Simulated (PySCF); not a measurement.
## Cost of excited-state runs on `C=Cc1c(C)nnn1C`, C$_{6}$H$_{9}$N$_{3}$

Structure with atom numbers: `[CH2:1]=[CH:2][c:3]1[c:4]([CH3:5])[n:6][n:7][n:8]1[CH3:9]` (H(Xn): hydrogen on atom n). Ha(C1) is cis to C3; Hb(C1) is trans to C3.

PySCF with density fitting, on 1 thread of an Intel Xeon 6975P-C, shared host. Command: `OMP_NUM_THREADS=1 python excited_run.py task.json out`

Q: How long does each of these runs take, and how much memory?
- magnetisability and related constants, KT2/ANO-RCC-VDZP; damping 0.3
- magnetisability and related constants, PBE/pcSseg-1; writes grids

A: 
| run | level | basis functions | wall time | peak memory (GiB) |
| --- | --- | --- | --- | --- |
| magnetisability and related constants | KT2/ANO-RCC-VDZP | 171 | 4.2 min | 0.68 |
| magnetisability and related constants | PBE/pcSseg-1 | 198 | 73 s | 0.69 |

Times from a shared host are rough.
